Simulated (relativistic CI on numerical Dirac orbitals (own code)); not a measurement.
**One change at a time: Rg110+**

Base calculation: Dirac-Coulomb-Breit CI, separate exchange-only KLI orbitals for each configuration, model QED (radiative potential, 1s self-energy scaled to tabulated hydrogen-like ionisation energies up to Z = 110 and extrapolated).

CI space: 1s, 2s, 2p, 3s, 3p, 3d, 4s, 4p, 4d, 4f, 5s, 5p, 5d, 5f, 5g, 6s, 6p, 6d. Levels of other configurations are missing.

Variants: (1) QED terms removed; (2) non-relativistic limit. Shifts of the energy above 1s ²S1/2, in eV, for the lowest level and the first level of each name with at least 55 % of one term (blank where a level changes its place among those of its configuration and J or its character, or is not in the variant):

| Level | Base | Δ(1) | Δ(2) |
| --- | --- | --- | --- |
| 1s ²S1/2 | 0 | 0 | 0 |
| 2p ²P°1/2 | 153525 | +472 | -27833 |
| 2s ²S1/2 | 153876 | +401 | -28180 |
| 2p ²P°3/2 | 165544 | +483 | -39852 |
| 3p ²P°1/2 | 185982 | +501 | -37008 |
| 3s ²S1/2 | 186083 | +480 | -37108 |
| 3d ²D3/2 | 189556 | +510 | -40582 |
| 3p ²P°3/2 | 189564 | +503 | -40590 |
| 3d ²D5/2 | 190324 | +509 | -41350 |
| 4p ²P°1/2 | 196761 | +507 | -39638 |
| 4s ²S1/2 | 196802 | +498 | -39678 |
| 4d ²D3/2 | 198235 | +510 | -41112 |
| 4p ²P°3/2 | 198238 | +507 | -41115 |
| 4f ²F°5/2 | 198562 | +511 | -41439 |

Cost: 3 timed runs behind this needed 0.22 to 1.6 s of wall time each, on one thread (processor not recorded).
